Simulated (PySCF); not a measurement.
In(H)(Cl)2(HOMe) (CH5Cl2InO), SMILES CO.[Cl][InH][Cl] (of its parts, which are bonded in the computed structure), neutral, multiplicity 1.

Geometry: PBE0-D3(BJ)/def2-SVP. The def2 effective core potentials stand for the cores of In; spin–orbit coupling is left out.

Two levels are set side by side: PBE/def2-TZVP (PySCF) and M06-2X/def2-TZVP (PySCF). Same geometry, gas phase. Differences are taken from unrounded values.

| quantity | M06-2X |
|---|---|
| orbital gap (eV) | 9.44 |
| highest occupied level (eV) | -9.76 |
| lowest empty level (eV) | -0.32 |
| dipole moment (D) | 3.90 |
| mean polarisability (bohr³) | 75.7 |

**Question.** What does PBE give, and how far is it from M06-2X? (An estimate is asked for; the answer gives what the named calculation found.)

**Answer.** 
```
quantity                       PBE  PBE minus M06-2X
---------------------------  -----  ----------------
orbital gap (eV)              5.05             -4.39
highest occupied level (eV)  -7.08              2.69
lowest empty level (eV)      -2.02             -1.70
dipole moment (D)             3.72             -0.17
mean polarisability (bohr³)   81.1               5.4
```

Without exact exchange PBE keeps part of each electron's self-repulsion, which lifts occupied levels and narrows the gap. PBE's more diffuse valence density responds more strongly to a field. Differences between two approximate levels are no errors against the true value.

Rough cost on one machine, each run with all the roots and properties that it gave: M06-2X against PBE about 3 times.
